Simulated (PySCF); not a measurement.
# How the electrostatic solvation energy scales with the dielectric constant

System: C2H6OSi (SMILES C=C[SiH2]O), singlet, at a GFN2-xTB geometry. Level: HF/6-31G* in PySCF. Sums are taken with unrounded values, so a last digit can differ.

IEF-PCM at a fixed geometry gives E(solvent) - E(gas) = -5.36 kcal/mol in acetonitrile (ε = 35.688). Other solvents: tetrahydrofuran (ε = 7.4257), n-hexane (ε = 1.8819).

Task: Estimate the other solvents by scaling with f(ε) = (ε - 1)/(2ε + 1) (Onsager, for a dipole).

Result: f = 0.4793 for acetonitrile; each estimate is -5.36 × f(ε)/0.4793.
| solvent | f(ε) | estimate (kcal/mol) | IEF-PCM run (kcal/mol) |
|---|---|---|---|
| tetrahydrofuran | 0.4054 | -4.53 | -4.41 |
| n-hexane | 0.1851 | -2.07 | -1.88 |
The scaling leaves out higher multipoles, the cavity's shape and the solute's polarisation. Cavity and dispersion terms are in neither column.
